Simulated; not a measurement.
`C[CH2][GeH2][Cl]` + `BO` → `BOCC` + `[Cl][GeH3]` at 400 K and 1 bar (substitution at a C–Ge bond).

Program: an electronic-structure code. Geometries: PBE0-D4/def2-TZVP. ΔE: electronic, gas phase. CCSD(T)/CBS adds triple-zeta CCSD(T) − MP2 to the extrapolated MP2 energy (def2 sets, frozen cores). This one scheme is used for every species. For Ge outer-core shells are correlated without core-valence functions, which leaves a few kJ/mol of doubt a bond. Scalar relativity is left out up to krypton. One conformer a species, not always the lowest.

```json
{"species": "`C[CH2][GeH2][Cl]`", "CCSD(T)/CBS energy (Eh)": "-2616.25437", "H − E (kJ/mol)": "248.2", "S (J/(mol·K))": "376.7"}
{"species": "`BO`", "CCSD(T)/CBS energy (Eh)": "-101.80414", "H − E (kJ/mol)": "108.2", "S (J/(mol·K))": "244.0"}
{"species": "`BOCC`", "CCSD(T)/CBS energy (Eh)": "-180.31191", "H − E (kJ/mol)": "268.4", "S (J/(mol·K))": "327.0"}
{"species": "`[Cl][GeH3]`", "CCSD(T)/CBS energy (Eh)": "-2537.71925", "H − E (kJ/mol)": "82.5", "S (J/(mol·K))": "281.4"}
```

H − E and S are ideal-gas, rigid-rotor, harmonic terms from PBE0-D4/def2-TZVP, for one conformer and one mirror image of each species. 1 Eh = 2625.50 kJ/mol, R = 8.31446 J/(mol·K).

Problem. By hand: ΔE, ΔH, ΔS and ΔG.

Solution. ΔE = (-180.31191) + (-2537.71925) − (-2616.25437) − (-101.80414) = 0.02735 Eh = 71.8 kJ/mol. Δ(H − E) = 268.4 + 82.5 − 248.2 − 108.2 = -5.5, so ΔH = 66.3 kJ/mol. ΔS = 327.0 + 281.4 − 376.7 − 244.0 = -12.3 J/(mol·K). ΔG = 66.3 − 400 × (-12.3)/1000 = 71.2 kJ/mol.

Problem. By hand: the equilibrium constant, and the temperature at which ΔG would vanish if ΔH and ΔS stayed fixed.

Solution. log₁₀ K = −ΔG/(RT ln 10) = -9.3. ΔH and −TΔS have one sign here, so there is no such temperature.

The number of gas molecules stays the same, so ΔS is small and ΔH decides. A doubt of 5 kJ/mol in ΔE shifts log₁₀ K by 0.7 here. Other conformers and mirror images would add mixing entropy, several J/(mol·K) or more a flexible species. These are equilibria of isolated gas molecules and say nothing of rates. Largest T1 diagnostic: 0.014 (customary marks: 0.02 for closed shells, 0.045 for open ones).

ΔS is within the doubt of such terms, so its sign, and with it that verdict, could turn.

Wall-clock times of runs on species here (5 to 11 atoms): PBE0-D4/def2-TZVP relaxation (4 runs), 3.9 to 19 s each; PBE0-D4/def2-TZVP vibrational analysis (4 runs), 13 s to 2.3 min each. They ran on 2 to 4 threads of Arm Neoverse V1 (where recorded). Some hosts were shared, so the times are rough. The program was a development build.
